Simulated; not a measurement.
Relaxation of a periodic cell of 21 atoms, NaH$_{13}$O$_{7}$ (packed as 6 H2O + 1 Na + 1 OH, density as packed 0.84 g/cm³ with natural masses), to a largest force component of 0.3 eV/Å in at most 15 steps.

Theory: DFT PBEsol, scalar-relativistic, plane waves, PAW. Settings: cutoff 420 eV, k mesh 1x1x1, fermi-dirac smearing 0.05 eV, no spin polarisation.

```xyz
21
Lattice="6.6282 0.0000 0.0000 0.0000 6.6282 0.0000 0.0000 0.0000 6.6282" Properties=species:S:1:pos:R:3
O 3.366 3.636 3.433
H 3.472 4.562 3.171
H 3.626 3.138 2.644
O 0.448 4.877 4.956
H 0.972 5.250 4.232
H -0.468 4.971 4.654
O 1.312 0.450 1.116
H 1.320 1.209 0.515
H 1.252 -0.316 0.526
O 5.897 1.807 4.065
H 5.273 2.483 4.371
H 6.424 2.263 3.392
O 4.787 0.491 0.422
H 4.066 0.974 -0.009
H 5.237 1.165 0.952
O 2.542 1.473 4.477
H 2.662 1.435 3.516
H 2.988 0.676 4.800
Na 2.751 3.572 0.210
O 6.187 5.117 1.439
H 6.006 4.988 0.486
```

**Question.** Where does it end, and by what steps?

**Answer.** The run ended unconverged. Limits of this set-up: coarse k mesh. After 14 steps the energy has fallen by 5.532 eV; O10 moved furthest, 1.37 Å. Joined: O1–Na19 (3.28 → 2.40 Å), O4–Na19 (3.25 → 2.66 Å), O16–Na19 (3.17 → 2.60 Å), Na19–O20 (3.75 → 2.33 Å).

```json
{"step": "0", "energy less start (eV)": "0.0000", "largest force component (eV/Å)": "1.248", "accepted": "yes"}
{"step": "1", "energy less start (eV)": "-0.7618", "largest force component (eV/Å)": "1.433", "accepted": "yes"}
{"step": "2", "energy less start (eV)": "-1.3447", "largest force component (eV/Å)": "1.797", "accepted": "yes"}
{"step": "3", "energy less start (eV)": "-2.0194", "largest force component (eV/Å)": "1.325", "accepted": "yes"}
{"step": "4", "energy less start (eV)": "-2.5961", "largest force component (eV/Å)": "1.024", "accepted": "yes"}
{"step": "5", "energy less start (eV)": "-3.0565", "largest force component (eV/Å)": "0.981", "accepted": "yes"}
{"step": "6", "energy less start (eV)": "-3.4319", "largest force component (eV/Å)": "0.877", "accepted": "yes"}
{"step": "7", "energy less start (eV)": "-3.8113", "largest force component (eV/Å)": "1.350", "accepted": "yes"}
{"step": "8", "energy less start (eV)": "-4.1315", "largest force component (eV/Å)": "2.198", "accepted": "yes"}
{"step": "9", "energy less start (eV)": "-4.4186", "largest force component (eV/Å)": "1.313", "accepted": "yes"}
{"step": "10", "energy less start (eV)": "-4.6289", "largest force component (eV/Å)": "1.146", "accepted": "yes"}
{"step": "11", "energy less start (eV)": "-4.8539", "largest force component (eV/Å)": "1.239", "accepted": "yes"}
{"step": "12", "energy less start (eV)": "-5.0436", "largest force component (eV/Å)": "1.649", "accepted": "yes"}
{"step": "13", "energy less start (eV)": "-5.3054", "largest force component (eV/Å)": "1.258", "accepted": "yes"}
{"step": "14", "energy less start (eV)": "-5.5318", "largest force component (eV/Å)": "1.418", "accepted": "yes"}
```

```xyz
21
Lattice="6.6282 0.0000 0.0000 0.0000 6.6282 0.0000 0.0000 0.0000 6.6282" Properties=species:S:1:pos:R:3
O 3.174 3.604 2.272
H 3.292 4.534 2.572
H 4.051 3.173 2.501
O 0.907 4.838 4.707
H 0.698 4.751 3.724
H 0.194 5.425 5.021
O 1.846 -0.167 1.089
H 1.307 0.260 0.359
H 1.152 -0.825 1.521
O 5.556 2.471 2.919
H 5.683 2.329 3.880
H 6.184 3.217 2.656
O 4.974 0.466 0.212
H 3.996 0.506 0.331
H 5.330 0.910 1.055
O 2.336 2.002 5.180
H 2.327 2.441 4.301
H 2.435 1.055 4.963
Na 1.731 3.764 0.364
O 6.913 4.565 2.012
H 6.033 4.902 1.728
```

The run took 21 s on 1 thread of Arm Neoverse V2, with other jobs on the host, peak memory 0.34 GiB.
